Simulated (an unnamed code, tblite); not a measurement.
Forces on Al(NHMe2)Et3 (C8H22AlN) at its PBE-D4/def2-SVP geometry. Total charge 0; singlet.

The xTB rows come from tblite.

GFN1-xTB (tblite), largest force 0.79 eV/Å:

```xyz
32
positions Å, forces eV/Å
Al    0.171    0.044   -0.214    0.074   -0.104   -0.224
N    -0.857    0.458    1.576   -0.212   -0.083   -0.041
C    -1.189    1.891    1.701    0.007    0.276    0.259
C    -0.167   -0.071    2.768    0.102    0.107    0.362
H    -1.736   -0.068    1.453    0.294    0.348    0.343
H    -1.750    2.218    0.806    0.203   -0.237    0.411
H    -0.249    2.475    1.750   -0.425   -0.266    0.018
H    -1.789    2.101    2.613    0.253   -0.179   -0.435
H    -0.748    0.109    3.699    0.205   -0.090   -0.487
H     0.003   -1.157    2.643   -0.173    0.505    0.034
H     0.819    0.423    2.863   -0.463   -0.194   -0.014
C    -1.194    0.649   -1.558   -0.489    0.307   -0.097
C    -0.917    0.100   -2.971    0.121   -0.201   -0.638
H    -1.239    1.762   -1.602   -0.044   -0.368   -0.150
H    -2.218    0.332   -1.243    0.309    0.121   -0.232
H    -1.667    0.418   -3.729    0.247   -0.056    0.480
H     0.075    0.429   -3.352   -0.407   -0.078    0.251
H    -0.902   -1.011   -2.983   -0.048    0.476    0.093
C     0.348   -1.950   -0.099    0.401   -0.384   -0.043
C    -0.974   -2.708    0.104   -0.641   -0.424    0.201
H     1.090   -2.254    0.675   -0.356   -0.062   -0.204
H     0.810   -2.280   -1.059   -0.220   -0.068    0.287
H    -0.869   -3.816    0.080    0.161    0.521   -0.059
H    -1.452   -2.474    1.085    0.333   -0.019   -0.460
H    -1.723   -2.444   -0.674    0.400   -0.082    0.287
C     1.852    1.122   -0.039    0.342    0.375    0.285
C     2.925    0.707   -1.066    0.455   -0.149   -0.452
H     2.281    1.028    0.987   -0.026    0.068   -0.417
H     1.628    2.208   -0.160    0.214   -0.340   -0.010
H     3.866    1.296   -0.988   -0.502   -0.180    0.109
H     3.207   -0.363   -0.955   -0.174    0.469    0.038
H     2.564    0.827   -2.112    0.060   -0.009    0.504
```

GFN2-xTB (tblite), largest force 0.81 eV/Å:

```
Al 0.114 -0.070 -0.245
N -0.182 0.157 0.385
C 0.086 -0.062 0.066
C -0.002 0.114 -0.026
H 0.392 0.268 0.110
H 0.311 -0.236 0.475
H -0.484 -0.363 -0.027
H 0.277 -0.122 -0.456
H 0.265 -0.099 -0.465
H -0.120 0.612 0.026
H -0.555 -0.244 -0.081
C -0.279 0.205 0.039
C 0.125 -0.209 -0.581
H -0.075 -0.415 -0.201
H 0.281 0.150 -0.312
H 0.321 -0.096 0.510
H -0.580 -0.134 0.367
H -0.027 0.672 0.151
C 0.239 -0.203 0.037
C -0.662 -0.445 0.162
H -0.353 -0.106 -0.292
H -0.261 0.003 0.416
H 0.104 0.599 -0.052
H 0.386 -0.060 -0.550
H 0.562 -0.082 0.403
C 0.117 0.219 0.220
C 0.427 -0.154 -0.426
H 0.046 0.107 -0.461
H 0.274 -0.374 -0.015
H -0.555 -0.242 0.074
H -0.274 0.642 0.035
H 0.083 -0.033 0.713
```

PBE0-D4/def2-TZVP (unnamed code), largest force 0.62 eV/Å:

```
Al -0.059 0.010 0.091
N -0.341 -0.170 0.000
C 0.013 0.222 0.030
C 0.147 -0.030 0.164
H 0.521 0.327 0.097
H 0.266 -0.192 0.433
H -0.443 -0.314 -0.017
H 0.295 -0.140 -0.445
H 0.261 -0.076 -0.479
H -0.105 0.533 0.039
H -0.498 -0.220 -0.062
C -0.278 0.212 0.005
C 0.076 -0.134 -0.323
H 0.030 -0.515 0.001
H 0.460 0.130 -0.158
H 0.345 -0.135 0.400
H -0.475 -0.143 0.206
H -0.011 0.534 0.033
C 0.298 -0.216 -0.057
C -0.325 -0.168 0.051
H -0.370 0.131 -0.341
H -0.231 0.126 0.431
H -0.009 0.547 0.004
H 0.251 -0.092 -0.457
H 0.380 -0.111 0.364
C 0.126 0.272 0.208
C 0.225 -0.117 -0.246
H -0.184 0.024 -0.497
H 0.116 -0.516 0.036
H -0.474 -0.267 -0.007
H -0.158 0.534 -0.034
H 0.152 -0.046 0.532
```

Wall-clock with 32 atoms in the input: PBE0-D4/def2-TZVP single point in the unnamed code, 36 s on 4 threads, on Arm Neoverse V1. Time covers all that its run computed. The hosts were shared, so the times are rough. The unnamed code was a development build.
